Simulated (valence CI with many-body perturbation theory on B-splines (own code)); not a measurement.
# Lr88+ in brief

Level of theory: configuration interaction combined with many-body perturbation theory (CI+MBPT): five valence electrons over a frozen Dirac-Fock core [Ne], radial functions for each j: 11 s, 11 p, 10 d, 8 f, 5 g, 2 h, with the one-electron correlation potential Σ1, the two-electron term Σ2, the three-electron term Σ3, Breit, model QED; selected CI, second order for the rest, scaled by the run's own slope (own B-spline code, finite nucleus).

No measured spectrum was set against this ion. As an estimate, large intervals hold to a few tenths of a per cent, small ones and those within an open d or f shell to about a per cent. Among the levels kept, up to 3600 cm⁻¹ of a level comes from second order outside the variational space, and about a tenth of that is noise between levels of different J, which matters for small intervals.

Levels are named by their leading jj configuration (3d3/2^4 stands for four electrons in 3d with j = 3/2), which in mixed levels can hold well under half, so a name can repeat and another be missing.

Rates and lifetimes use the calculated energies. Strong lines usually hold to 10 to 20 %, long lifetimes can be off by a factor of two.

(1) What is the ground level?

(2) What is the ionisation energy?

(3) Name the longest-lived excited levels whose lifetime is computed, and their main decay.

(4) Among levels below 368.19 Ry, which E1 lines absorb most strongly from the ground level?

(5) How well does LS coupling describe the low levels?

Results:

(1) (3s^2 3p1/2^2 3p3/2) J=3/2, composition 49 % 3s2 3p3 2P° + 28 % 3s2 3p3 2D° + 23 % 3s2 3p3 4S°, g = 1.311.

(2) 13276 eV; NIST lists 13300 ± 300 eV (theoretical).

(3) (3s^2 3p1/2 3p3/2 3d5/2) J=9/2 at 190.02 Ry lives 320 ps, mostly by E2 to (3s^2 3p1/2^2 3d5/2) J=5/2; (3s^2 3p1/2 3p3/2 3d3/2) J=7/2 at 162.57 Ry lives 105 ps, mostly by E1 to (3s^2 3p1/2 3p3/2^2) J=5/2.

(4) to (3s^2 3p1/2 3p3/2 3d3/2) J=3/2 at 0.5402 nm, f = 0.688; to (3s^2 3p1/2 3p3/2 3d3/2) J=5/2 at 0.5476 nm, f = 0.466; to (3s^2 3p1/2 3p3/2 3d3/2) J=1/2 at 0.5420 nm, f = 0.229.

(5) Among the lowest 20 levels the leading LS term, summed over configurations, holds 48 % on average. For single configurations the figures are 45 % in LS and 89 % in jj coupling. Terms mix most in the J = 7/2 level at 185.23 Ry, where the leading one holds 28 %.

The calculation behind this took 2.5 min of wall time on one thread of Arm Neoverse V1. The host was shared with other jobs, which can slow a run.
